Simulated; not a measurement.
Coupled-cluster diagnostics for ReO₂.

Geometry of the doublet (PBE0-D4/def2-TZVP):

```xyz
3

Re    0.823   -1.276   -0.251
O    -0.363    0.008    0.150
O    -0.461    1.268    0.101
```

In the def2 sets Re takes a core potential; there is no spin–orbit coupling. Correlated methods freeze 2 core orbitals; core or outer-core shells of Re are correlated, in sets that lack core-valence functions. The structure holds one bond between oxygen atoms, so isomers without such links may lie far lower. Another isomer (quartet) lies 6.62 eV lower at PBE0-D4/def2-TZVP; other spin states weren't run for this one.

Q: Estimate the CCSD(T) correlation energy, the shares of MP2 and (T), T1 and the reference's ⟨S²⟩ for: charge 0, doublet, own geometry in def2-TZVPP; and the rough time on 2 threads of Intel Xeon Platinum 8375C on a shared host.

A: 
```json
{"state": "charge 0, doublet, own geometry", "basis": "def2-TZVPP", "correlation (eV)": "-24.549", "MP2 share (%)": "91.7", "(T) share (%)": "5.6", "T1": "0.069", "⟨S²⟩ (pure)": "3.07 (0.75)", "wall time": "39 s", "remarks": "flagged by the program, large T1, spin-contaminated"}
```
Customary marks for T1 are 0.02 (closed shells), 0.045 (open shells) and about 0.05 (3d metals). T1 exceeds 0.02 in 1 of 1 rows and 0.045 in 1; the higher it lies, the less the single-reference result can be trusted.
